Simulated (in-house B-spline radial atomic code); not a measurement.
Inner levels of radium as electrons are removed. A shift is the extra binding of the orbital against the neutral atom ([Rn] 7s2). The density at the nucleus is averaged over the nuclear charge. Computed with a radial B-spline atomic code at the basis-set limit: Dirac-Hartree-Fock, average of the configuration, finite nuclei.

| ion | configuration | shift of 2s1/2 (eV) | shift of 1s1/2 (eV) | shift of 3p3/2 (eV) | radius of 2s1/2 (bohr) | radius of 1s1/2 (bohr) | radius of 3p3/2 (bohr) | Σ<r²> (bohr²) | change of density at nucleus (bohr⁻³) |
| --- | --- | --- | --- | --- | --- | --- | --- | --- | --- |
| Ra21+ | [Kr] 4d10 4f14 5s2 5p5 | 486.28 | 489.8 | 475.25 | 0.060424 | 0.014565 | 0.16524 | 9.9235 | 406.46 |
| Ra22+ | [Kr] 4d10 4f14 5s2 5p4 | 525.64 | 530.88 | 512.84 | 0.060422 | 0.014565 | 0.16523 | 9.2114 | 551.65 |
| Ra23+ | [Kr] 4d10 4f14 5s2 5p3 | 565.67 | 572.71 | 551.01 | 0.06042 | 0.014565 | 0.16521 | 8.5205 | 699.01 |
| Ra24+ | [Kr] 4d10 4f14 5s2 5p2 | 606.35 | 615.27 | 589.75 | 0.060418 | 0.014565 | 0.1652 | 7.8499 | 848.2 |
| Ra25+ | [Kr] 4d10 4f14 5s2 5p1 | ? | ? | ? | ? | ? | ? | ? | ? |
| Ra26+ | [Kr] 4d10 4f14 5s2 | ? | ? | ? | ? | ? | ? | ? | ? |
| Ra27+ | [Kr] 4d10 4f14 5s1 | ? | ? | ? | ? | ? | ? | ? | ? |
| Ra28+ | [Kr] 4d10 4f14 | 778.75 | 796.59 | 754.63 | 0.060411 | 0.014565 | 0.1651 | 5.4953 | -8332.99 |
| Ra29+ | [Kr] 4d10 4f13 | 844.25 | 860.8 | 820.49 | 0.060413 | 0.014565 | 0.16505 | 5.251 | -8028.09 |
| Ra30+ | [Kr] 4d10 4f12 | 911.29 | 926.5 | 887.81 | 0.060415 | 0.014565 | 0.16498 | 5.0176 | -7706.68 |
| Ra31+ | [Kr] 4d10 4f11 | 979.86 | 993.68 | 956.56 | 0.060417 | 0.014565 | 0.16491 | 4.7944 | -7368.76 |
| Ra32+ | [Kr] 4d10 4f10 | 1049.96 | 1062.34 | 1026.73 | 0.06042 | 0.014565 | 0.16484 | 4.5805 | -7014.18 |
| Ra33+ | [Kr] 4d10 4f9 | 1121.58 | 1132.46 | 1098.3 | 0.060422 | 0.014565 | 0.16476 | 4.3755 | -6643.11 |

Task: Fill in the row of Ra25+.

Result: shift of 2s1/2 (eV): 647.69; shift of 1s1/2 (eV): 658.58; shift of 3p3/2 (eV): 629.06; radius of 2s1/2 (bohr): 0.060415; radius of 1s1/2 (bohr): 0.014565; radius of 3p3/2 (bohr): 0.16518; Σ<r²> (bohr²): 7.1985; change of density at nucleus (bohr⁻³): 999.2.

Task: Fill in the row of Ra26+.

Result: shift of 2s1/2 (eV): 689.69; shift of 1s1/2 (eV): 702.62; shift of 3p3/2 (eV): 668.93; radius of 2s1/2 (bohr): 0.060413; radius of 1s1/2 (bohr): 0.014565; radius of 3p3/2 (bohr): 0.16516; Σ<r²> (bohr²): 6.5654; change of density at nucleus (bohr⁻³): 1152.3.

Task: Fill in the row of Ra27+.

Result: shift of 2s1/2 (eV): 733.91; shift of 1s1/2 (eV): 749.25; shift of 3p3/2 (eV): 711.5; radius of 2s1/2 (bohr): 0.060412; radius of 1s1/2 (bohr): 0.014565; radius of 3p3/2 (bohr): 0.16513; Σ<r²> (bohr²): 6.0236; change of density at nucleus (bohr⁻³): -3503.79.

Run times: 14 timed runs behind this took 0.47 to 3.2 s of wall time each (median 1.1 s), on one thread (processor not recorded).
